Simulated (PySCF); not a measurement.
Order these species by their calculated properties.

Species are written as SMILES; each is one conformer at its optimised geometry, gas phase, non-relativistic unless stated. Electronic properties by PySCF.

The conformers computed, where there is a choice (atom-mapped SMILES and torsion angles):
- `[CH3:1][O:2][C:3](=[O:4])[O:5][C:6]1=[CH:7][CH2:8]1`: C1–O2–C3–O4 1°, O2–C3–O5–C6 -179°, C3–O5–C6–C7 2°
- `[SiH3:1][O:2][CH2:3][SiH:4]1[CH2:5][O:6][CH2:7]1`: Si1–O2–C3–Si4 173°, O2–C3–Si4–C5 -171°
- `[CH:1]#[C:2]/[CH:3]=[CH:4]/[S:5][Si@H:6]([Cl:7])[C:8]#[CH:9]`: C3–C4–S5–Si6 -177°, C4–S5–Si6–Cl7 55°
- `[CH3:1][Si@@H:2]1[CH2:3][C@H:4]1[SiH:5]([OH:6])[OH:7]`: C3–C4–Si5–O6 -73°, H–O6–Si5–C4 52°, H–O7–Si5–C4 151°

(1) Rank by electronic spatial extent ⟨r²⟩ about the centre of nuclear charge, lowest first (wB97X-D/def2-SVPD at GFN2-xTB geometries).
A. `COC(=O)OC1=CC1`
B. `[SiH3]OC[SiH]1COC1`
C. `C#C/C=C/S[Si@H](Cl)C#C`
D. `C[Si@@H]1C[C@H]1[SiH](O)O`

(2) By how much do the two ends of that ranking differ?

(3) Rank by HOMO energy, highest first (wB97X-D/def2-SVPD at GFN2-xTB geometries).
A. `C[Si@@H]1C[C@H]1[SiH](O)O`
B. `C#C/C=C/S[Si@H](Cl)C#C`
C. `COC(=O)OC1=CC1`
D. `[SiH3]OC[SiH]1COC1`

(4) Give the two extremes of that set in hartree.

(5) Rank by smallest rotational constant, lowest first (GFN2-xTB).
A. `COC(=O)OC1=CC1`
B. `[SiH3]OC[SiH]1COC1`
C. `C[Si@@H]1C[C@H]1[SiH](O)O`
D. `C#C/C=C/S[Si@H](Cl)C#C`

(6) Rank by lowest singlet excitation, lowest first (TDDFT wB97X-D/def2-SVPD at GFN2-xTB geometries).
A. `C#C/C=C/S[Si@H](Cl)C#C`
B. `COC(=O)OC1=CC1`
C. `C[Si@@H]1C[C@H]1[SiH](O)O`
D. `[SiH3]OC[SiH]1COC1`

(7) Rank by dipole moment, lowest first (wB97X-D/def2-SVPD at GFN2-xTB geometries).
A. `[SiH3]OC[SiH]1COC1`
B. `COC(=O)OC1=CC1`
C. `C#C/C=C/S[Si@H](Cl)C#C`
D. `C[Si@@H]1C[C@H]1[SiH](O)O`

(8) By how much do the two ends of that ranking differ?

(9) Rank by lowest triplet excitation (Tamm–Dancoff), lowest first (TDA wB97X-D/def2-SVPD at GFN2-xTB geometries).
A. `C#C/C=C/S[Si@H](Cl)C#C`
B. `C[Si@@H]1C[C@H]1[SiH](O)O`
C. `[SiH3]OC[SiH]1COC1`
D. `COC(=O)OC1=CC1`

## Answers

(1) A (1150 bohr²), D (1492 bohr²), B (1732 bohr²), C (2397 bohr²).

(2) By 1247 bohr², between `C#C/C=C/S[Si@H](Cl)C#C` and `COC(=O)OC1=CC1`.

(3) B (-8.23 eV), A (-8.49 eV), C (-8.82 eV), D (-9.09 eV).

(4) `[SiH3]OC[SiH]1COC1`: -0.334 Eh; `C#C/C=C/S[Si@H](Cl)C#C`: -0.302 Eh.

(5) D (0.496 GHz), B (0.654 GHz), C (0.786 GHz), A (0.986 GHz).

(6) A (4.91 eV), B (6.26 eV), C (6.46 eV), D (6.63 eV).

(7) B (1.40 D), D (1.56 D), C (1.71 D), A (2.48 D).

(8) By 1.08 D, between `[SiH3]OC[SiH]1COC1` and `COC(=O)OC1=CC1`.

(9) A (3.19 eV), D (4.33 eV), B (5.39 eV), C (6.45 eV).

The pairwise dispersion term of wB97X-D wasn't added to the energies; at a given geometry it leaves orbitals and properties as they are.

Run times: 4 timed runs behind this (TDDFT wB97X-D/def2-SVPD; inputs of 14 to 17 atoms) took 57 s to 2.4 min of wall time each, on one thread of various Arm Neoverse and Intel Xeon processors (where recorded). Some hosts were shared with other jobs.
